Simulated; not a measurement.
Effect of the nuclear size on neutral livermorium, [Rn] 5f14 6d10 7s2 7p4. Method: Dirac Kohn-Sham, PBE, spin-unpolarised, spherical densities, finite nucleus; open shells fill j = l - 1/2 first; Fermi nuclear charge, rms radius 6.12 fm; computed with a radial shooting solver on a logarithmic mesh with Libxc functionals. The rms radius is varied about that value; shifts are against it.

rms radius (fm) = 5.3512: total energy shift (eV) -972; density at nucleus (e/bohr^3) 5.798e+07; 1s1/2 shift (meV) -338000; 2s1/2 shift (meV) -75800; 6s1/2 shift (meV) -419; 6p1/2 shift (meV) -70.3; 7s1/2 shift (meV) -62.9; 7p1/2 shift (meV) -5.05; 7p3/2 shift (meV) 3.41
rms radius (fm) = 5.6879: total energy shift (eV) -548; density at nucleus (e/bohr^3) 5.448e+07; 1s1/2 shift (meV) -190000; 2s1/2 shift (meV) -42700; 6s1/2 shift (meV) -236; 6p1/2 shift (meV) -39.7; 7s1/2 shift (meV) -35.4; 7p1/2 shift (meV) -2.85; 7p3/2 shift (meV) 1.92
rms radius (fm) = 6.1226: total energy shift (eV) 0; density at nucleus (e/bohr^3) 5.052e+07; 1s1/2 shift (meV) 0.000; 2s1/2 shift (meV) 0.000; 6s1/2 shift (meV) 0.000; 6p1/2 shift (meV) 0.000; 7s1/2 shift (meV) 0.000; 7p1/2 shift (meV) 0.000; 7p3/2 shift (meV) 0.000
rms radius (fm) = 6.3797: total energy shift (eV) 324; density at nucleus (e/bohr^3) 4.844e+07; 1s1/2 shift (meV) 112000; 2s1/2 shift (meV) 25200; 6s1/2 shift (meV) 139; 6p1/2 shift (meV) 23.5; 7s1/2 shift (meV) 20.9; 7p1/2 shift (meV) 1.69; 7p3/2 shift (meV) -1.14
rms radius (fm) = 7.0655: total energy shift (eV) 1190; density at nucleus (e/bohr^3) 4.363e+07; 1s1/2 shift (meV) 412000; 2s1/2 shift (meV) 92200; 6s1/2 shift (meV) 508; 6p1/2 shift (meV) 86.5; 7s1/2 shift (meV) 76.3; 7p1/2 shift (meV) 6.22; 7p3/2 shift (meV) -4.18

Slopes of the eigenvalues against <r^2> in GHz/fm^2, as finite differences over the two radii next to the reference (eigenvalue slopes, not the field-shift constants of lines): 1s1/2 8770000, 2s1/2 1970000, 6s1/2 10900, 6p1/2 1830, 7s1/2 1630, 7p1/2 132, 7p3/2 -88.6.

Run times: 5 timed runs behind this took 0.32 to 0.43 s of wall time each (median 0.41 s), on one thread (processor not recorded).
